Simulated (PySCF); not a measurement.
Telling isomers of C6H7ClOSi apart by NMR

Computational details: GFN2-xTB geometry, NMR shieldings at PBE0/pcSseg-1/GIAO, in PySCF (no relativistic terms, one computed conformer, equivalent nuclei averaged, in vacuum).

Shifts are taken against calculated references (same method and geometry level): ¹H (σref 31.72) and ¹³C (σref 186.93) against TMS. Where no couplings were computed, multiplicities follow the n + 1 count of equivalent neighbours, and m marks all less simple cases (inequivalent or close neighbours, rings, F or P nearby). Shifts are as computed. Against solution values, carbons near 30 ppm lie about +3 ppm off and those near 130 ppm about +5 ppm; carbons on Cl a further +6 ppm. Of 1309 compounds with measured shifts, 239 miss one by over three times the rms of a fit or turn the order of signals round; such compounds aren't used in these exercises. Carbons bonded to Cl come out too deshielded.

(1) Tabulate the signals of `C#CC(=O)/C(Cl)=C/[SiH2]C`, `CC(=O)C1=CC=C(Cl)[SiH2]1`, `[SiH3]OC1=CC=C/C1=C\Cl` and their relative energies.

(2) What is the quickest way to tell C#CC(=O)/C(Cl)=C/[SiH2]C from [SiH3]OC1=CC=C/C1=C\Cl?

(3) What is the quickest way to tell CC(=O)C1=CC=C(Cl)[SiH2]1 from [SiH3]OC1=CC=C/C1=C\Cl?

(4) What is the quickest way to tell C#CC(=O)/C(Cl)=C/[SiH2]C from CC(=O)C1=CC=C(Cl)[SiH2]1?

Answers

(1) 
| SMILES | carbon types | δC | δH | E rel. (kcal/mol) |
| --- | --- | --- | --- | --- |
| C#CC(=O)/C(Cl)=C/[SiH2]C | 3×C 2×CH 1×CH3 | 174.4, 156.4, 145.1, 97.0, 84.0, -8.3 | 7.91 (t, 1H), 4.54 (m, 2H), 3.22 (s, 1H), 0.36 (t, 3H) | 42.3 |
| CC(=O)C1=CC=C(Cl)[SiH2]1 | 3×C 2×CH 1×CH3 | 200.3, 168.4, 158.5, 149.3, 148.2, 26.8 | 7.32 (d, 1H), 6.95 (d, 1H), 4.65 (s, 2H), 2.35 (s, 3H) | 0.0 |
| [SiH3]OC1=CC=C/C1=C\Cl | 2×C 4×CH | 159.3, 148.9, 141.9, 140.1, 115.0, 107.9 | 7.14 (s, 1H), 6.47 (m, 1H), 6.14 (d, 1H), 5.30 (d, 1H), 5.05 (s, 3H) | 2.1 |

Energies are electronic energies at PBE0/pcSseg-1 on these geometries, without zero-point or thermal terms, each for the one conformer computed, which needn't be the lowest.

(2) Both give the same number of carbon signals, but DEPT or the intensities differ. The first has an alkyne carbon (C) at 84.0 ppm, the second an alkene CH at 115.0 ppm. Their most deshielded carbons lie at 174.4 and 159.3 ppm. In the proton spectra the most deshielded non-exchanging signals are 7.91 (t, 1H) and 7.14 (s, 1H).

(3) Both give the same number of carbon signals, but DEPT or the intensities differ. The first has a methyl carbon α to a carbonyl (CH3) at 26.8 ppm, the second a β carbon of an enol-ether or enamine type C=C (CH) at 107.9 ppm. Their most deshielded carbons lie at 200.3 and 159.3 ppm.

(4) Both give the same number of carbon signals, with the same numbers of each carbon type, so the positions decide. The first has an alkyne carbon (C) at 84.0 ppm, the second a methyl carbon α to a carbonyl (CH3) at 26.8 ppm. Their most deshielded carbons lie at 174.4 and 200.3 ppm. In the proton spectra the most deshielded non-exchanging signals are 7.91 (t, 1H) and 7.32 (d, 1H).

Timing: 3 timed runs behind this (PBE0/pcSseg-1 NMR shielding; inputs of 16 atoms) took 36 to 65 s of wall time each, on one thread of various Arm Neoverse and Intel Xeon processors. The hosts were shared, so the times are rough.
